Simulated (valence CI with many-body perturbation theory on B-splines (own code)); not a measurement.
**Energy levels of Bh4+**

Method: configuration interaction combined with many-body perturbation theory (CI+MBPT): three valence electrons over a frozen Dirac-Fock core [Rn] 5f14, radial functions for each j: 9 s, 9 p, 10 d, 8 f, 5 g, 3 h, 1 i, with the one-electron correlation potential Σ1, the two-electron term Σ2, the three-electron term Σ3, Breit, model QED; selected CI, second order for the rest, scaled by the run's own slope (own B-spline code, finite nucleus).

No measured levels were compared; by estimate terms of the open shell hold to 2 to 4 % of their energy, and close levels can change places; different configurations can be misplaced against each other by 1,000 to 8,000 cm⁻¹. Core correlation moves these levels by up to 17000 cm⁻¹, and in measured spectra 5 to 20 % of such shifts remained as error; rates that hang on mixing are uncertain with them.

Levels 1 to 45 of 62, with energies above the lowest level, (6d3/2^3) J=3/2. "Leading %" is the weight of the configuration and term that name the level; weights of strongly mixed levels are sums over their largest components and can fall short. In the jj column 3d3/2^4 stands for four electrons in 3d with j = 3/2. Lifetimes count E1, E2, E3, M1 and M2 decay at the calculated energies, and are blank where another channel may lead or the interval is too uncertain; long ones can be off by a factor of two.

```
No.  Configuration  Term     J  E (cm⁻¹)  Leading %  Second component  Lifetime                Leading jj
  1            6d3    4F   3/2       0.0         60       28 % 6d3 2D                      6d3/2^3 (89 %)
  2            6d3    4F   5/2     12066         88       10 % 6d3 2D   19.4 ms      6d3/2^2 6d5/2 (95 %)
  3            6d3    2P   3/2     15913         33       29 % 6d3 4P   23.0 ms      6d3/2^2 6d5/2 (86 %)
  4            6d3    4F   7/2     17857         57       34 % 6d3 2G    227 ms      6d3/2^2 6d5/2 (81 %)
  5            6d3    2P   1/2     18315         49       42 % 6d3 4P   61.4 ms      6d3/2^2 6d5/2 (91 %)
  6            6d3    2G   9/2     19703         44       30 % 6d3 2H    14.3 s      6d3/2^2 6d5/2 (91 %)
  7         6d2 7s    4F   3/2     22605         80    11 % 6d2 7s 2D    138 ms         6d3/2^2 7s (85 %)
  8         6d2 7s    4F   5/2     24705         47    17 % 6d2 7s 2F    148 ms         6d3/2^2 7s (77 %)
  9            6d3    2G   7/2     30521         52       41 % 6d3 4F   8.35 ms      6d3/2 6d5/2^2 (86 %)
 10            6d3    4P   5/2     31653         65       14 % 6d3 2D   32.7 ms      6d3/2^2 6d5/2 (51 %)
 11            6d3    4P   1/2     33018         54       26 % 6d3 2P   15.8 ms      6d3/2 6d5/2^2 (77 %)
 12            6d3    4F   9/2     33238         52       48 % 6d3 2H   13.9 ms      6d3/2 6d5/2^2 (85 %)
 13            6d3    4P   3/2     34714         43       29 % 6d3 2D   7.04 ms      6d3/2 6d5/2^2 (80 %)
 14         6d2 7s    4F   7/2     38285         81    10 % 6d2 7s 2F   15.1 ms     6d3/2 6d5/2 7s (88 %)
 15         6d2 7s    4F   5/2     39208         31       25 % 6d3 2D               6d3/2 6d5/2 7s (50 %)
 16         6d2 7s    4P   1/2     39770         81    10 % 6d2 7s 2S   19.7 ms         6d3/2^2 7s (60 %)
 17            6d3    2F   5/2     40157         33       31 % 6d3 2D                6d3/2 6d5/2^2 (46 %)
 18            6d3    2H  11/2     40369         99                     28.3 ms      6d3/2 6d5/2^2 (99 %)
 19            6d3    2F   7/2     43546         63    13 % 6d2 7s 4F   26.4 ms      6d3/2 6d5/2^2 (61 %)
 20            6d3    2P   3/2     44798         25    23 % 6d2 7s 4P   18.5 ms     6d3/2 6d5/2 7s (33 %)
 21         6d2 7s    4F   9/2     45599         47    28 % 6d2 7s 2G   28.0 ms     6d3/2 6d5/2 7s (61 %)
 22         6d2 7s    4P   3/2     48262         69       12 % 6d3 2D   12.2 ms     6d3/2 6d5/2 7s (68 %)
 23         6d2 7s    4P   5/2     48983         48       29 % 6d3 2D   12.2 ms     6d3/2 6d5/2 7s (53 %)
 24            6d3    2G   9/2     51232         38    34 % 6d2 7s 4F   7.04 ms            6d5/2^3 (60 %)
 25         6d2 7s    2F   5/2     53100         50       17 % 6d3 2D   6.83 ms     6d3/2 6d5/2 7s (48 %)
 26         6d2 7s    2D   3/2     54682         33       23 % 6d3 2D   6.95 ms     6d3/2 6d5/2 7s (46 %)
 27         6d2 7s    2G   7/2     58746         63    14 % 6d2 7s 2F   18.6 ms     6d3/2 6d5/2 7s (77 %)
 28            6d3    2D   3/2     60842         46    24 % 6d2 7s 2D   5.54 ms            6d5/2^3 (30 %)
 29         6d2 7s    4P   5/2     62150         27       23 % 6d3 2D   7.02 ms         6d5/2^2 7s (43 %)
 30         6d2 7s    2G   9/2     64740         70    19 % 6d2 7s 4F   6.58 ms         6d5/2^2 7s (58 %)
 31         6d2 7s    2P   1/2     66399         64       17 % 6d3 2P   6.40 ms     6d3/2 6d5/2 7s (65 %)
 32         6d2 7s    2F   7/2     71343         64    23 % 6d2 7s 2G   4.82 ms         6d5/2^2 7s (87 %)
 33         6d2 7s    2D   5/2     72051         32       30 % 6d3 2D   3.64 ms         6d5/2^2 7s (46 %)
 34         6d 7s2    2D   3/2     74432         47       33 % 6d3 2D   6.22 ms         6d3/2 7s^2 (47 %)
 35         6d2 7s    2P   3/2     82583         51    17 % 6d2 7s 2D   3.36 ms         6d5/2^2 7s (60 %)
 36         6d2 7p   4G°   5/2     86330         53   35 % 6d2 7p 2F°   1.15 ns      6d3/2^2 7p1/2 (96 %)
 37         6d2 7s    2S   1/2     88022         76    14 % 6d2 7s 2P   2.45 ms         6d5/2^2 7s (90 %)
 38         6d 7s2    2D   5/2     89231         78       14 % 6d3 2D   3.58 ms         6d5/2 7s^2 (78 %)
 39         6d2 7p   2D°   3/2     93757         38   38 % 6d2 7p 4F°    495 ps      6d3/2^2 7p1/2 (90 %)
 40         6d2 7p   4D°   1/2    103540         42   32 % 6d2 7p 2P°    498 ps      6d3/2^2 7p1/2 (88 %)
 41         6d2 7p   4G°   7/2    106230         63   12 % 6d2 7p 2F°    734 ps  6d3/2 6d5/2 7p1/2 (97 %)
 42         6d2 7p   4F°   5/2    107010         33   18 % 6d2 7p 2D°    561 ps  6d3/2 6d5/2 7p1/2 (96 %)
 43         6d2 7p   2D°   3/2    111310         32   16 % 6d2 7p 2P°    591 ps  6d3/2 6d5/2 7p1/2 (82 %)
 44         6d2 7p   2F°   5/2    114220         15   12 % 6d2 7p 4G°    518 ps  6d3/2 6d5/2 7p1/2 (74 %)
 45         6d2 7p   4P°   1/2    114620         41   29 % 6d2 7p 2S°    459 ps  6d3/2 6d5/2 7p1/2 (98 %)
```

Where two levels of one J and parity lie close, their mixing, g and order are uncertain.

The ionisation energy to 6d2 3F_2 of the next ion comes out as 49.34 eV (NIST: 49 ± 0.5 eV (semi-empirical)). All 62 levels together are meant to be complete up to 145030 cm⁻¹.

The calculation behind this took 3.7 min on one thread of Intel Xeon at 2.3 GHz. The host was shared with other jobs, which can slow a run.
